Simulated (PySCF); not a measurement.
C4H9O (SMILES C[CH]CCO), doublet, geometry from GFN2-xTB; B3LYP/6-31G, ddCOSMO(2-propanol) (PySCF).

The PySCF input:
```python
from pyscf import gto, scf, dft, solvent

mol = gto.M(
    atom='''
C     2.28495574    0.29356386   -0.31870923
C     1.27390455   -0.39555219    0.51062439
C    -0.07607375   -0.69959336    0.00022314
C    -1.05955953    0.48467817    0.20203716
O    -2.36879394    0.17235047   -0.19749521
H     2.11445833    0.11008809   -1.37835200
H     2.26222377    1.38042338   -0.16228204
H     3.29176202   -0.03581254   -0.05890168
H     1.44872121   -0.46754721    1.57074274
H    -0.03692275   -0.92341275   -1.07104557
H    -0.50185075   -1.56070959    0.52226773
H    -0.68320346    1.36257618   -0.34173807
H    -1.12478930    0.73264420    1.26318285
H    -2.35940944   -0.07563256   -1.12896502
''',
    basis='6-31g',
    spin=1,
    verbose=4,
)

mf = dft.UKS(mol)
mf.xc = 'b3lyp'
mf = mf.ddCOSMO()
mf.with_solvent.eps = 19.264
mf.kernel()
```

Output, abridged:

```
PySCF version 2.14.0

[INPUT] verbose = 4
[INPUT] num. atoms = 14
[INPUT] num. electrons = 41
[INPUT] charge = 0
[INPUT] spin (= nelec alpha-beta = 2S) = 1
[INPUT] symmetry False subgroup None
[INPUT] Mole.unit = angstrom
[INPUT] Symbol           X                Y                Z      unit          X                Y                Z       unit  Magmom
[...]
nuclear repulsion = 177.846813856514
number of shells = 43
number of NR pGTOs = 146
number of NR cGTOs = 63
basis = 6-31g
ecp = {}

******** <class 'pyscf.solvent._attach_solvent.ddCOSMOUKS'> ********
method = ddCOSMOUKS
initial guess = minao
damping factor = 0
level_shift factor = 0
DIIS = <class 'pyscf.scf.diis.CDIIS'>
diis_start_cycle = 1
diis_space = 8
diis_damp = 0
SCF conv_tol = 1e-09
SCF conv_tol_grad = None
SCF max_cycles = 50
direct_scf = True
direct_scf_tol = 1e-13
number electrons alpha = 21  beta = 20
XC library pyscf.dft.libxc version 7.1.2
    S. Lehtola, C. Steigemann, M. J. T. Oliveira, and M. A. L. Marques,  SoftwareX 7, 1–5 (2018)
XC functionals = b3lyp
    P. J. Stephens, F. J. Devlin, C. F. Chabalowski, and M. J. Frisch,  J. Phys. Chem. 98, 11623 (1994)
radial grids:
    Treutler-Ahlrichs [JCP 102, 346 (1995); DOI:10.1063/1.469408] (M4) radial grids

becke partition: Becke, JCP 88, 2547 (1988); DOI:10.1063/1.454033
pruning grids: <function nwchem_prune>
grids dens level: 3
symmetrized grids: False
atomic radii adjust function: <function treutler_atomic_radii_adjust>
small_rho_cutoff = 0
******** <class 'pyscf.solvent.ddcosmo.ddCOSMO'> ********
lebedev_order = 17 (110 grids per sphere)
lmax = 6
eta = 0.1
eps = 19.264
frozen = False
equilibrium_solvation = False
radial grids:
    Treutler-Ahlrichs [JCP 102, 346 (1995); DOI:10.1063/1.469408] (M4) radial grids

becke partition: Becke, JCP 88, 2547 (1988); DOI:10.1063/1.454033
pruning grids: <function nwchem_prune>
grids dens level: 3
symmetrized grids: False
atomic radii adjust function: <function treutler_atomic_radii_adjust>
Set gradient conv threshold to 3.16228e-05
tot grids = 158832
tot grids = 158826
ddCOSMO E_diel = -0.000186606039868056
Solvent Energy = -0.000186606039868056
init E= -233.28712863081

ddCOSMO E_diel = -0.0122894571012154
Solvent Energy = -0.0122894571012154
cycle= 1 E= -232.840468913358  delta_E= 0.447  |g|= 0.473  |ddm|= 2.29
ddCOSMO E_diel = -0.00254565505612829
Solvent Energy = -0.00254565505612829
cycle= 2 E= -232.771846751198  delta_E= 0.0686  |g|= 0.649  |ddm|= 1.02
ddCOSMO E_diel = -0.00708331393318179
Solvent Energy = -0.00708331393318179
cycle= 3 E= -232.934917847285  delta_E= -0.163  |g|= 0.0548  |ddm|= 0.615
ddCOSMO E_diel = -0.00677958574063064
Solvent Energy = -0.00677958574063064
cycle= 4 E= -232.936283922656  delta_E= -0.00137  |g|= 0.0183  |ddm|= 0.0796
ddCOSMO E_diel = -0.0068332942936034
Solvent Energy = -0.0068332942936034
cycle= 5 E= -232.936482339361  delta_E= -0.000198  |g|= 0.00227  |ddm|= 0.0224
ddCOSMO E_diel = -0.00681697516841462
Solvent Energy = -0.00681697516841462
cycle= 6 E= -232.936487612606  delta_E= -5.27e-06  |g|= 0.00155  |ddm|= 0.00536
ddCOSMO E_diel = -0.00682263225433869
Solvent Energy = -0.00682263225433869
cycle= 7 E= -232.936489097429  delta_E= -1.48e-06  |g|= 0.000374  |ddm|= 0.00195
ddCOSMO E_diel = -0.00682296775949574
Solvent Energy = -0.00682296775949574
cycle= 8 E= -232.936489212257  delta_E= -1.15e-07  |g|= 8.09e-05  |ddm|= 0.000649
ddCOSMO E_diel = -0.00682262933483242
Solvent Energy = -0.00682262933483242
cycle= 9 E= -232.936489216719  delta_E= -4.46e-09  |g|= 4.82e-05  |ddm|= 0.000184
ddCOSMO E_diel = -0.00682252405035384
Solvent Energy = -0.00682252405035384
cycle= 10 E= -232.936489218274  delta_E= -1.56e-09  |g|= 9.24e-06  |ddm|= 6.12e-05
ddCOSMO E_diel = -0.00682262328986405
Solvent Energy = -0.00682262328986405
cycle= 11 E= -232.93648921837  delta_E= -9.63e-11  |g|= 3.03e-06  |ddm|= 2.31e-05
ddCOSMO E_diel = -0.00682256286134138
Solvent Energy = -0.00682256286134138
Extra cycle  E= -232.936489218374  delta_E= -3.69e-12  |g|= 3.25e-06  |ddm|= 6.35e-06
converged SCF energy = -232.936489218374  <S^2> = 0.75370525  2S+1 = 2.0037018
```
